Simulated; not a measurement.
Calculated with an electronic-structure code (gas phase, PBE0-D4/def2-TZVP geometries, no zero-point term in ΔE). CCSD(T)/CBS is the MP2 limit (def2-TZVPP, def2-QZVPP) plus CCSD(T) − MP2 in def2-TZVPP, frozen cores. This one scheme is used for every species. One conformer a species, not always the lowest. Close contacts that the SMILES don't draw, and that count in the energies: Cl···B 2.25 Å in `B[SiH2][SiH](C)Cl`.

Consider the silylene formation by 1,1-elimination: `B[SiH2][SiH](C)Cl` → `B[SiH2]C` + `[SiH]Cl`.

| species | CCSD/def2-TZVPP energy (Eh) |
| --- | --- |
| `B[SiH2][SiH](C)Cl` | -1105.45017 |
| `B[SiH2]C` | -356.02481 |
| `[SiH]Cl` | -749.35309 |

Work out ΔE.

ΔE = (-356.02481) + (-749.35309) − (-1105.45017) = 0.07227 Eh = +189.7 kJ/mol. CCSD(T)/CBS gives +207.7 kJ/mol.

Largest T1 diagnostic among the species: 0.013.

From PBE to PBE0 (25 % exact exchange), in def2-TZVPP and without D4, ΔE moves by +5.2 kJ/mol. The D4 term adds +24.7 kJ/mol with B3LYP and +13.4 kJ/mol with PBE0; it sums over pairs of atoms, weighted by their polarisabilities, and B3LYP, whose exchange is more repulsive, gets the larger term.

B3LYP here is the variant with VWN-RPA as its local correlation; programs differ in this.

Wall times of runs on species here (3 to 13 atoms): PBE0-D4/def2-TZVPP single point (3 runs), 0.91 to 5.5 s each on 2 to 4 threads; PBE0-D4/def2-TZVP vibrational analysis (2 runs), 11 to 82 s each on 2 threads. The processor was Arm Neoverse V2 (where recorded). Some hosts were shared, so the times are rough. The program was a development build.
